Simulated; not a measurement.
Reactions of CF₃HfNO, SMILES `O=C=[N][Hf]([F])([F])[F]`.

Computed with an electronic-structure code on PBE0-D4/def2-TZVP structures; ΔE is electronic, products minus reactants. CBS: MP2 limit from def2 TZ/QZ plus the TZ coupled-cluster correction, frozen cores. This one scheme is used for every species. DFT in def2-TZVPP. B3LYP here is the variant with VWN-RPA as its local correlation; programs differ in this. def2 core potentials past Kr. For Br, Ga, Ge, Hf, I, Zr outer-core shells are correlated without core-valence functions, which leaves a few kJ/mol of doubt a bond. Scalar relativity is left out up to krypton. Each species was taken in one conformer, which may not be the lowest. Close contacts that the SMILES don't draw, and that count in the energies: H···Hf 2.70 Å in `C[S][Hf]([F])([F])[F]`.

```csv
reaction,B3LYP-D4 (eV),ωB97X-V (eV)
`O=C=[N][Hf]([F])([F])[F]` + `OCc1ccccc1` → `[F][Hf]([F])([F])[c]1ccccc1` + `O=C=NCO`,1.94,1.98
`O=C=[N][Hf]([F])([F])[F]` + HBr → `[F][Hf]([F])([F])[Br]` + `N=C=O`,-0.23,-0.25
`O=C=[N][Hf]([F])([F])[F]` + `[F][Al]([F])[SH]` → `[F][Hf]([F])([F])[SH]` + `O=C=[N][Al]([F])[F]`,0.19,0.20
`O=C=[N][Hf]([F])([F])[F]` + `[CH3][GeH]([F])[Br]` → `[F][Hf]([F])([F])[Br]` + `[CH3][GeH]([F])[N]=C=O`,0.12,0.07
`O=C=[N][Hf]([F])([F])[F]` + `[F][Ga]([F])[I]` → `[F][Hf]([F])([F])[I]` + `O=C=[N][Ga]([F])[F]`,0.52,0.45
`O=C=[N][Hf]([F])([F])[F]` + NH₃ → `[NH2][Hf]([F])([F])[F]` + `N=C=O`,0.71,0.71
`O=C=[N][Hf]([F])([F])[F]` + `CCNC` → `CC[N](C)[Hf]([F])([F])[F]` + `N=C=O`,0.68,0.71
`O=C=[N][Hf]([F])([F])[F]` + `C[S][Al]([F])[F]` → `C[S][Hf]([F])([F])[F]` + `O=C=[N][Al]([F])[F]`,0.19,0.19
`O=C=[N][Hf]([F])([F])[F]` + CH₃NH₂ → `C[NH][Hf]([F])([F])[F]` + `N=C=O`,0.68,0.69
`O=C=[N][Hf]([F])([F])[F]` + `C#[C][Zr]([F])([F])[F]` → `C#[C][Hf]([F])([F])[F]` + `O=C=[N][Zr]([F])([F])[F]`,-0.03,-0.03
```

Question: Give the CCSD(T)/CBS values in the same order. (Estimate.)

Answer: Computed: 1.96, -0.26, 0.19, 0.05, 0.43, 0.72, 0.66, 0.16, 0.68, -0.03 eV.

Largest T1 diagnostic: 0.018, for `O=C=[N][Zr]([F])([F])[F]`.

Wall times of runs on species here (2 to 16 atoms): PBE0-D4/def2-TZVPP single point (26 runs), 0.46 to 7.5 s each on 2 to 4 threads, plus one NVIDIA H100 GPU for 3 of the runs; PBE0-D4/def2-TZVP vibrational analysis (25 runs), 3.5 s to 9 min each on 2 to 4 threads, plus one NVIDIA H100 GPU for 3 of the runs. They ran on various AMD EPYC and Arm Neoverse processors (where recorded). Some hosts and some GPUs were shared with other jobs. The program was a development build.
